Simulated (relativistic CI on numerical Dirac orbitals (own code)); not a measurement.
## Radial parameters of Th⁴⁵⁺

Computed by Dirac-Coulomb-Breit CI, separate exchange-only KLI orbitals for each configuration, model QED (radiative potential, 1s self-energy scaled to tabulated hydrogen-like ionisation energies), unscaled Slater integrals (own radial code, finite nucleus).

Slater integrals F^k, G^k are unscaled and averaged over j, outside the closed core [Ar] 3d10; ζ comes from projecting the Hamiltonian with its Breit term on Σ l·s of the shell.

- 4s²4p⁶4d⁹: ζ(4d) = 156370 cm⁻¹; <r>(4d) = 0.3274, <r^2>(4d) = 0.1227 (bohr units).
- 4s²4p⁶4d⁸4f: F^2(4d,4d) = 305100, F^4(4d,4d) = 207660, ζ(4d) = 156220, F^2(4d,4f) = 307930, F^4(4d,4f) = 199850, G^1(4d,4f) = 307240, G^3(4d,4f) = 214590, G^5(4d,4f) = 158500, ζ(4f) = 31697 cm⁻¹; <r>(4d) = 0.3276, <r^2>(4d) = 0.1228, <r>(4f) = 0.3034, <r^2>(4f) = 0.1043 (bohr units).
- 4s²4p⁵4d¹⁰: ζ(4p) = 1.3178e+06 cm⁻¹; <r>(4p) = 0.3252, <r^2>(4p) = 0.1201 (bohr units).

Q: Give the Racah parameters of the d shell in 4s²4p⁶4d⁸4f.

A: B = F²/49 − 5F⁴/441 = 3872 cm⁻¹ and C = 35F⁴/441 = 16481 cm⁻¹.

Averages of the first 10 configurations, taken without configuration mixing, which lowers the lowest level and can move excited configurations by several eV; other configurations of the list can lie among them:

```json
{"Configuration": "4s²4p⁶4d⁹", "Parity": "even", "States": "10", "Average energy above the lowest level (eV)": "21.3"}
{"Configuration": "4s²4p⁶4d⁸4f", "Parity": "odd", "States": "630", "Average energy above the lowest level (eV)": "328.6"}
{"Configuration": "4s²4p⁵4d¹⁰", "Parity": "odd", "States": "6", "Average energy above the lowest level (eV)": "384.6"}
{"Configuration": "4s²4p⁵4d⁹4f", "Parity": "even", "States": "840", "Average energy above the lowest level (eV)": "688.8"}
{"Configuration": "4s4p⁶4d¹⁰", "Parity": "even", "States": "2", "Average energy above the lowest level (eV)": "706.9"}
{"Configuration": "4s4p⁶4d⁹4f", "Parity": "odd", "States": "280", "Average energy above the lowest level (eV)": "1011.3"}
{"Configuration": "4s²4p⁶4d⁸5s", "Parity": "even", "States": "90", "Average energy above the lowest level (eV)": "766.7"}
{"Configuration": "4s²4p⁶4d⁷4f5s", "Parity": "odd", "States": "3360", "Average energy above the lowest level (eV)": "1073.4"}
{"Configuration": "4s²4p⁶4d⁸5p", "Parity": "odd", "States": "270", "Average energy above the lowest level (eV)": "903.5"}
{"Configuration": "4s²4p⁶4d⁸5d", "Parity": "even", "States": "450", "Average energy above the lowest level (eV)": "1058.6"}
```

The calculation behind this took 0.75 s of wall time on one thread of Arm Neoverse V2. The host was shared with other jobs.
